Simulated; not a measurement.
Cf I, configuration [Rn] 5f10 7s2.

All-electron calculation, scalar-relativistic Kohn-Sham, PBE, spin-polarised, spherical densities, finite nucleus; open shells are filled with parallel spins first (spin-orbit coupling, left out, can overturn this in heavy ions); Fermi nuclear charge, rms radius 5.84 fm (estimated from 0.836 A^(1/3) + 0.57 fm); hard spherical wall at 4 bohr. Program: a radial shooting solver on a logarithmic mesh with Libxc functionals.

Energy parts (hartree):
total: -32912.1825
kinetic: 39788.2267
electron-nucleus: -84343.4486
Hartree: 12173.4241
exchange-correlation: -530.3847

Orbitals (lengths in bohr, moments of r in powers of bohr):
| orbital | occ. | eigenvalue (hartree) | <r> |
|---|---|---|---|
| 1s up | 1 | -4978.706 | 0.01240 |
| 1s down | 1 | -4978.706 | 0.01240 |
| 2s up | 1 | -953.9774 | 0.05199 |
| 2s down | 1 | -953.9768 | 0.05199 |
| 2p up | 3 | -773.9163 | 0.04935 |
| 2p down | 3 | -773.9157 | 0.04935 |
| 3s up | 1 | -245.4441 | 0.1343 |
| 3s down | 1 | -245.4258 | 0.1343 |
| 3p up | 3 | -196.1774 | 0.1400 |
| 3p down | 3 | -196.1580 | 0.1400 |
| 3d up | 5 | -157.4428 | 0.1278 |
| 3d down | 5 | -157.4275 | 0.1278 |
| 4s up | 1 | -64.53910 | 0.2889 |
| 4s down | 1 | -64.52750 | 0.2890 |
| 4p up | 3 | -48.48220 | 0.3140 |
| 4p down | 3 | -48.47268 | 0.3140 |
| 4d up | 5 | -33.73538 | 0.3247 |
| 4d down | 5 | -33.72470 | 0.3247 |
| 4f up | 7 | -18.63512 | 0.3156 |
| 4f down | 7 | -18.61778 | 0.3156 |
| 5s up | 1 | -14.47280 | 0.5899 |
| 5s down | 1 | -14.41700 | 0.5891 |
| 5p up | 3 | -9.37025 | 0.6677 |
| 5p down | 3 | -9.29836 | 0.6667 |
| 5d up | 5 | -4.38929 | 0.7743 |
| 5d down | 5 | -4.30456 | 0.7731 |
| 5f up | 7 | 0.09615 | 1.176 |
| 5f down | 3 | 0.17689 | 1.200 |
| 6s up | 1 | -1.81944 | 1.307 |
| 6s down | 1 | -1.74289 | 1.316 |
| 6p up | 3 | -0.65432 | 1.651 |
| 6p down | 3 | -0.60092 | 1.670 |
| 6d up | 0 | 0.32249 | 2.189 |
| 6d down | 0 | 0.34880 | 2.209 |
| 6f up | 0 | 1.18244 | 2.490 |
| 6f down | 0 | 1.20262 | 2.479 |
| 7s up | 1 | 0.35002 | 2.476 |
| 7s down | 1 | 0.36966 | 2.481 |
| 7p up | 0 | 0.83807 | 2.505 |
| 7p down | 0 | 0.86146 | 2.500 |

The highest occupied level is 7s down at 10.059 eV. The configuration is held as typed, so some empty levels lie below it. The electron density at the nucleus is 1.149e+07 e/bohr^3 (large components only). The pressure on the wall is 159 GPa. The density falls to 0.001 e/bohr^3 at r = 3.72 bohr. Spin moment in Bohr magnetons: 4. Summed over all electrons, <r^2> = 67.43 bohr^2, which gives a Langevin (diamagnetic) susceptibility term of -53.4 x 10^-6 cm^3/mol. The spin density at the nucleus is -12.77 e/bohr^3 (1s 0.01, 2s -2.18, 3s -16.31, 4s 15.53, 5s -56.65, 6s 48.51, 7s -1.69).

Run time: the calculation behind this took 0.36 s (wall time) on one thread (processor not recorded).
